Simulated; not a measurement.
Total energies of Ru3(CO)9Te2 (Te2Ru3C9O9) from the program at PBE0-D4/def2-TZVP, gas phase (1 Eh = 27.2114 eV = 2625.5 kJ/mol). The reference geometry is relaxed at PBE-D4/def2-SVP.

```xyz
23

Ru   -1.2851   -0.2433    0.1498
C    -2.3813    1.2010    0.6904
O    -3.1065    2.0237    1.0736
C    -1.7721   -1.5381    1.4411
O    -2.1546   -2.2771    2.2519
C    -2.4862   -0.8688   -1.1620
O    -3.2520   -1.2520   -1.9453
Ru    1.1724   -1.7640    0.4469
C     3.0327   -1.7807    0.2362
O     4.1840   -1.7933    0.0919
C     1.1527   -2.5946    2.1617
O     1.1679   -3.1072    3.2004
C     0.7695   -3.3814   -0.4775
O     0.5186   -4.3641   -1.0369
Ru    0.3221    2.0405   -0.6446
C    -0.5854    2.6478   -2.2061
O    -1.1445    3.0145   -3.1522
C     2.0339    2.6840   -1.0496
O     3.0929    3.0772   -1.3145
C    -0.2196    3.5377    0.4013
O    -0.5274    4.4631    1.0268
Te    0.6125   -0.3837   -1.8136
Te    0.8554    0.6588    1.6302
```

| state | geometry | energy (Eh) |
| --- | --- | --- |
| charge 0 singlet | reference | -1840.63041 |
| charge 1 doublet | reference | -1840.32691 |
| charge 1 doublet | relaxed at PBE-D4/def2-SVP | -1840.34811 |
| charge -1 doublet | reference | -1840.71169 |
| free Ru atom (quintet) | – | -94.79423 |
| free C atom (triplet) | – | -37.80537 |
| free O atom (triplet) | – | -75.01860 |
| free Te atom (triplet) | – | -267.99464 |

In the def2 sets Ru, Te take a core potential; there is no spin–orbit coupling. Single mean-field runs in def2-TZVP are fitted with def2-universal-jkfit.

(1) Work out the vertical ionisation energy to the doublet.

(2) Work out the vertical electron affinity, to the doublet.

(3) Give the fundamental gap IE − EA, the Mulliken electronegativity (IE + EA)/2 and the hardness (IE − EA)/2.

(4) How much does the charge 1 doublet relax, and what is the adiabatic ionisation energy?

(5) What is the binding energy per atom against free atoms?

(1) E(charge 1 doublet) − E(charge 0 singlet) = -1840.32691 − (-1840.63041) = 0.30350 Eh = 8.26 eV. For comparison, −ε of the highest occupied level is 7.08 eV at this level, 1.18 eV less.

(2) E(charge 0 singlet) − E(charge -1 doublet) = -1840.63041 − (-1840.71169) = 0.08128 Eh = 2.21 eV. The basis lacks diffuse functions, which makes affinities too small.

(3) From the values in Eh: IE − EA = 0.30350 − 0.08128 = 0.22222 Eh = 6.05 eV; (IE + EA)/2 = 5.24 eV; (IE − EA)/2 = 3.02 eV. The HOMO–LUMO gap of the same run is 3.76 eV, 2.29 eV smaller than the fundamental gap.

(4) Relaxation: -1840.32691 − (-1840.34811) = 0.02120 Eh = 0.58 eV. Adiabatic ionisation energy: 0.28230 Eh = 7.68 eV, without zero-point energy. 

(5) Atoms: 3 × (-94.79423) + 9 × (-37.80537) + 9 × (-75.01860) + 2 × (-267.99464) = -1835.78770 Eh. Binding: -1835.78770 − (-1840.63041) = 4.84271 Eh = 131.78 eV, or 5.73 eV for each of 23 atoms (no zero-point energy, no counterpoise term).

Timing: 4 timed runs behind this (PBE0-D4/def2-TZVP single point; inputs of 23 atoms) needed 7 to 26 s of wall time each, on one NVIDIA H100 GPU, with 2 threads of AMD EPYC 7R13. Launch command: `dft run in.yaml --threads 2 --pin off --events-out ev --progress --plain --max-ram 32768MiB --backend cuda --devices 0, --max-vram 18GiB`. The hosts and some GPUs were shared, so the times are rough. The program was a development build.
